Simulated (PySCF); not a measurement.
This PySCF input asks for the NMR shieldings of `BC(=C=CC)CB(Cl)Cl`, C5H8B2Cl2; the geometry comes from GFN2-xTB.

```python
import basis_set_exchange as bse
import numpy as np
from pyscf import gto, dft
from pyscf.prop import nmr

atoms = """
B     1.083531    0.875285   -1.800515
C     0.371088    0.808576   -0.441584
C    -0.804623    0.228724   -0.329784
C    -1.956885   -0.352777   -0.239096
C    -2.149586   -1.819787    0.009781
C     1.044057    1.355097    0.824536
B     2.086217    0.279586    1.349630
Cl    1.538739   -1.287940    1.803978
Cl    3.770970    0.602122    1.419374
H     2.154174    1.340173   -1.874769
H     0.547642    0.460603   -2.752449
H    -2.864134    0.228299   -0.354696
H    -1.192785   -2.313448    0.156057
H    -2.662385   -2.276870   -0.836102
H    -2.765121   -1.966758    0.896543
H     1.520508    2.305509    0.585594
H     0.271595    1.545635    1.573594
"""
names = dict.fromkeys(["B", "C", "Cl", "H"], "pcSseg-1")
basis = {el: gto.basis.parse(bse.get_basis(n, elements=[el], fmt="nwchem")) for el, n in names.items()}
mol = gto.M(atom=atoms, basis=basis, charge=0, verbose=0)
mf = dft.RKS(mol, xc="PBE0")
mf.grids.level = 2
mf.grids.alignment = dft.numint.BLKSIZE   # the property module wants whole blocks of grid points
mf.conv_tol = 1e-9
mf.kernel()

calc = nmr.RKS(mf)   # GIAO
C = mf.mo_coeff
Co = C[:, mf.mo_occ > 0]
resp = mf.gen_response(singlet=True, hermi=2)
def vind(x):   # induced exchange potential for any number of trial vectors
    d = np.einsum("pi,xij,qj->xpq", C, 2 * x.reshape(-1, C.shape[1], Co.shape[1]), Co, optimize=True)
    return np.einsum("xpq,pi,qj->xij", resp(d - d.transpose(0, 2, 1)), C, Co, optimize=True).ravel()
mo1, _ = nmr.rhf.solve_mo1(calc, with_cphf=vind)
sigma = calc.kernel(mo1)
for i, s in enumerate(sigma):   # ppm
    print("%2d %-2s %9.2f" % (i, mol.atom_pure_symbol(i), np.trace(s) / 3))
```

Q: What does it print?

A: 
```
 0 B      26.59
 1 C      74.96
 2 C     -53.29
 3 C     103.27
 4 C     171.35
 5 C     146.53
 6 B      37.61
 7 Cl    680.11
 8 Cl    652.50
 9 H      24.75
10 H      24.82
11 H      26.26
12 H      29.63
13 H      29.73
14 H      29.83
15 H      28.91
16 H      29.37
```

These numbers come from an equivalent density-fitted implementation of the same equations, which agrees with the script to about 0.01 ppm for H and up to a few tenths of a ppm for heavy atoms, so last digits may differ.

Size and cost of the density-fitted run: 207 basis functions, 70 s wall time on 1 thread of an Arm Neoverse N1, shared host; peak memory 0.93 GiB.
